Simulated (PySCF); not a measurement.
F5V, charge -2, singlet, geometry from GFN2-xTB of the parent state (such geometries of metal compounds can be far from the true shape) (the multiplicity is a formal guess); DF-B3LYP/aug-cc-pVDZ in PySCF.

PySCF was given this input:
```python
from pyscf import gto, scf, dft

mol = gto.Mole()
mol.atom = '''
    V    -0.044001    0.016631    0.057167
    F     1.150695   -0.707214    1.225068
    F    -1.273355    0.753575   -1.065708
    F     0.308927    1.530622    0.649151
    F     1.021446   -0.386073   -1.327064
    F    -1.095265   -1.233412    0.372460
'''
mol.basis = 'aug-cc-pvdz'
mol.charge = -2
mol.spin = 0
mol.verbose = 4
mol.build()

mf = dft.RKS(mol)
mf.xc = 'b3lyp'
mf = mf.density_fit(auxbasis='def2-universal-jkfit')
mf.kernel()
```

Problem. What does PySCF print? Leave out banner, timings and long lists.

Solution. 
```
PySCF version 2.14.0

[INPUT] verbose = 4
[INPUT] num. atoms = 6
[INPUT] num. electrons = 70
[INPUT] charge = -2
[INPUT] spin (= nelec alpha-beta = 2S) = 0
[INPUT] symmetry False subgroup None
[INPUT] Mole.unit = angstrom
[INPUT] Symbol           X                Y                Z      unit          X                Y                Z       unit  Magmom
[...]
nuclear repulsion = 471.817852579099
number of shells = 51
number of NR pGTOs = 313
number of NR cGTOs = 174
basis = aug-cc-pvdz
ecp = {}

******** <class 'pyscf.df.df_jk.DFRKS'> ********
method = DFRKS
initial guess = minao
damping factor = 0
level_shift factor = 0
DIIS = <class 'pyscf.scf.diis.CDIIS'>
diis_start_cycle = 1
diis_space = 8
diis_damp = 0
SCF conv_tol = 1e-09
SCF conv_tol_grad = None
SCF max_cycles = 50
direct_scf = False
XC library pyscf.dft.libxc version 7.1.2
    S. Lehtola, C. Steigemann, M. J. T. Oliveira, and M. A. L. Marques,  SoftwareX 7, 1–5 (2018)
XC functionals = b3lyp
    P. J. Stephens, F. J. Devlin, C. F. Chabalowski, and M. J. Frisch,  J. Phys. Chem. 98, 11623 (1994)
radial grids:
    Treutler-Ahlrichs [JCP 102, 346 (1995); DOI:10.1063/1.469408] (M4) radial grids

becke partition: Becke, JCP 88, 2547 (1988); DOI:10.1063/1.454033
pruning grids: <function nwchem_prune>
grids dens level: 3
symmetrized grids: False
atomic radii adjust function: <function treutler_atomic_radii_adjust>
small_rho_cutoff = 0
Set gradient conv threshold to 3.16228e-05
Initial guess from minao.
tot grids = 92216
******** <class 'pyscf.df.df.DF'> ********
auxbasis = def2-universal-jkfit
init E= -1443.37341877632
[...]
cycle= 1 E= -1443.13135998651  delta_E= 0.242  |g|=  1.3  |ddm|= 13.6
[...]
cycle= 2 E= -1432.41655665987  delta_E= 10.7  |g|= 5.38  |ddm|= 45.2
[...]
cycle= 3 E= -1443.20433738807  delta_E= -10.8  |g|=  1.2  |ddm|= 45.2
[...]
cycle= 4 E= -1442.88151877678  delta_E= 0.323  |g|= 1.56  |ddm|= 21.6
[...]
cycle= 5 E= -1443.31327788083  delta_E= -0.432  |g|= 0.888  |ddm|= 22.9

WARN: HOMO 0.150036415463873 == LUMO 0.150954816212755

cycle= 6 E= -1443.37791865209  delta_E= -0.0646  |g|= 0.662  |ddm|= 1.87
[...]
cycle= 7 E= -1443.08768536982  delta_E= 0.29  |g|= 1.24  |ddm|= 17.8
[...]
cycle= 8 E= -1443.1275822419  delta_E= -0.0399  |g|= 1.18  |ddm|= 9.69
[...]
cycle= 9 E= -1443.12826322861  delta_E= -0.000681  |g|= 1.18  |ddm|= 0.0644
[...]
cycle= 10 E= -1443.15202568686  delta_E= -0.0238  |g|= 1.14  |ddm|= 3.57
[...]
cycle= 11 E= -1443.15946568472  delta_E= -0.00744  |g|= 1.12  |ddm|= 2.77
[...]
cycle= 12 E= -1443.352093481  delta_E= -0.193  |g|= 0.732  |ddm|= 12.8
[...]
cycle= 13 E= -1443.24941147351  delta_E= 0.103  |g|= 0.943  |ddm|= 12.6
[...]
cycle= 14 E= -1443.32400345631  delta_E= -0.0746  |g|= 0.827  |ddm|= 12.6
[...]
cycle= 15 E= -1443.19622485745  delta_E= 0.128  |g|= 1.17  |ddm|= 2.58
[...]
cycle= 16 E= -1443.14119475623  delta_E= 0.055  |g|= 1.15  |ddm|= 18.3
[...]
cycle= 17 E= -1443.13753312158  delta_E= 0.00366  |g|= 1.15  |ddm|=    2
[...]
cycle= 18 E= -1443.51757180639  delta_E= -0.38  |g|= 0.243  |ddm|= 13.4
[...]
cycle= 19 E= -1443.31294927735  delta_E= 0.205  |g|= 0.881  |ddm|=  6.7
[...]
cycle= 20 E= -1443.342445591  delta_E= -0.0295  |g|= 0.822  |ddm|= 2.01
[...]
cycle= 21 E= -1443.47720467531  delta_E= -0.135  |g|= 0.464  |ddm|= 10.5
[...]
cycle= 22 E= -1443.39087824538  delta_E= 0.0863  |g|= 0.73  |ddm|= 9.62
[...]
cycle= 23 E= -1443.46624455091  delta_E= -0.0754  |g|= 0.507  |ddm|=  1.8
[...]
cycle= 24 E= -1443.53042367452  delta_E= -0.0642  |g|= 0.0421  |ddm|= 4.26
[...]
cycle= 25 E= -1443.53056890895  delta_E= -0.000145  |g|= 0.0338  |ddm|= 0.277
[...]
cycle= 26 E= -1443.53083443265  delta_E= -0.000266  |g|= 0.0214  |ddm|= 0.611
[...]
cycle= 27 E= -1443.53098679626  delta_E= -0.000152  |g|= 0.00761  |ddm|= 0.274
[...]
cycle= 28 E= -1443.53108600917  delta_E= -9.92e-05  |g|= 0.00205  |ddm|= 0.424
[...]
cycle= 29 E= -1443.53115126851  delta_E= -6.53e-05  |g|= 0.00326  |ddm|= 0.37
[...]
cycle= 30 E= -1443.53123590839  delta_E= -8.46e-05  |g|= 0.00328  |ddm|= 0.546
[...]
cycle= 31 E= -1443.53135109504  delta_E= -0.000115  |g|= 0.00413  |ddm|= 1.09
[...]
cycle= 32 E= -1443.53137672987  delta_E= -2.56e-05  |g|= 0.000763  |ddm|= 0.307
[...]
cycle= 33 E= -1443.53133160279  delta_E= 4.51e-05  |g|= 0.0145  |ddm|= 0.154
[...]
cycle= 34 E= -1443.53138100761  delta_E= -4.94e-05  |g|= 0.00638  |ddm|= 0.189
[...]
cycle= 35 E= -1443.53140228825  delta_E= -2.13e-05  |g|= 0.00159  |ddm|= 0.409
[...]
cycle= 36 E= -1443.53139635425  delta_E= 5.93e-06  |g|= 0.00653  |ddm|= 0.138
[...]
cycle= 37 E= -1443.53140268326  delta_E= -6.33e-06  |g|= 0.00526  |ddm|= 0.133
[...]
cycle= 38 E= -1443.53140957563  delta_E= -6.89e-06  |g|= 0.00234  |ddm|= 0.12
[...]
cycle= 39 E= -1443.53141167251  delta_E= -2.1e-06  |g|= 0.000497  |ddm|= 0.0626
[...]
cycle= 40 E= -1443.53141260978  delta_E= -9.37e-07  |g|= 0.00126  |ddm|= 0.093
[...]
cycle= 41 E= -1443.53141380061  delta_E= -1.19e-06  |g|= 0.0013  |ddm|= 0.151
[...]
cycle= 42 E= -1443.53141428857  delta_E= -4.88e-07  |g|= 0.000701  |ddm|= 0.072
[...]
cycle= 43 E= -1443.53141432347  delta_E= -3.49e-08  |g|= 0.000641  |ddm|= 0.00558
[...]
cycle= 44 E= -1443.53141433111  delta_E= -7.64e-09  |g|= 0.000378  |ddm|= 0.0145
[...]
cycle= 45 E= -1443.53141434587  delta_E= -1.48e-08  |g|= 0.000398  |ddm|= 0.00561
[...]
cycle= 46 E= -1443.53141438345  delta_E= -3.76e-08  |g|= 0.000213  |ddm|= 0.00617
[...]
cycle= 47 E= -1443.53141443766  delta_E= -5.42e-08  |g|= 0.000281  |ddm|= 0.0174
[...]
cycle= 48 E= -1443.53141450513  delta_E= -6.75e-08  |g|= 8.7e-05  |ddm|= 0.0177
[...]
cycle= 49 E= -1443.5314146019  delta_E= -9.68e-08  |g|= 0.000205  |ddm|= 0.04
[...]
cycle= 50 E= -1443.53141462637  delta_E= -2.45e-08  |g|= 3.23e-05  |ddm|= 0.0155
SCF not converged.
SCF energy = -1443.53141462637
```

The run did not converge; its last values are not results.
